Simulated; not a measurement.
All numbers were calculated with an electronic-structure code.

C₂H₅ClZn (`C[CH](Cl)[ZnH]`) at its PBE0-D4/def2-TZVP geometry, where that method's forces vanish. The species carries charge 0 and has multiplicity 1.

```
atom   x (Å)   y (Å)   z (Å)
  C1  -0.036  -0.704  -0.946
  C2   0.500   0.144   0.184
 Cl3   1.016   1.770  -0.465
 Zn4  -0.717   0.692   1.624
  H5   0.702  -0.824  -1.746
  H6  -0.288  -1.699  -0.567
  H7  -0.939  -0.276  -1.388
  H8   1.423  -0.288   0.572
  H9  -1.661   1.185   2.732
```

(1) For each bond, give half the difference of the two atoms' forces along it (eV/Å; positive pushes the atoms apart) under PBE-D4, r2SCAN-D4, B3LYP-D4, ωB97M-V in def2-TZVPP. (Best estimate.)

Results:

(1) The calculation gave: 
| bond | length (Å) | PBE-D4 | r2SCAN-D4 | B3LYP-D4 | ωB97M-V |
| --- | --- | --- | --- | --- | --- |
| C1–C2 | 1.511 | -0.01 | 0.08 | 0.11 | 0.21 |
| C1–H5 | 1.095 | 0.13 | -0.02 | -0.06 | -0.10 |
| C1–H6 | 1.095 | 0.10 | -0.03 | -0.07 | -0.09 |
| C1–H7 | 1.092 | 0.10 | -0.04 | -0.06 | -0.07 |
| C2–Cl3 | 1.825 | 0.22 | 0.29 | 0.36 | 0.13 |
| C2–Zn4 | 1.963 | 0.00 | -0.04 | 0.14 | 0.01 |
| C2–H8 | 1.091 | 0.13 | -0.04 | -0.19 | -0.15 |
| Zn4–H9 | 1.537 | -0.08 | -0.17 | -0.16 | -0.15 |

B3LYP here is the variant with VWN-RPA as its local correlation; programs differ in this.

Wall-clock times of runs on this molecule (9 atoms): PBE-D4/def2-TZVPP single point, 2.6 s; PBE0-D4/def2-TZVPP single point, 3.2 s; B3LYP-D4/def2-TZVPP single point, 5.5 s; r2SCAN-D4/def2-TZVPP single point, 5.5 s; wB97M-V/def2-TZVPP single point, 12 s; PBE0-D4/def2-TZVP relaxation, 26 s. They ran on 4 threads of Arm Neoverse V1. The hosts were shared, and the program was a development build.
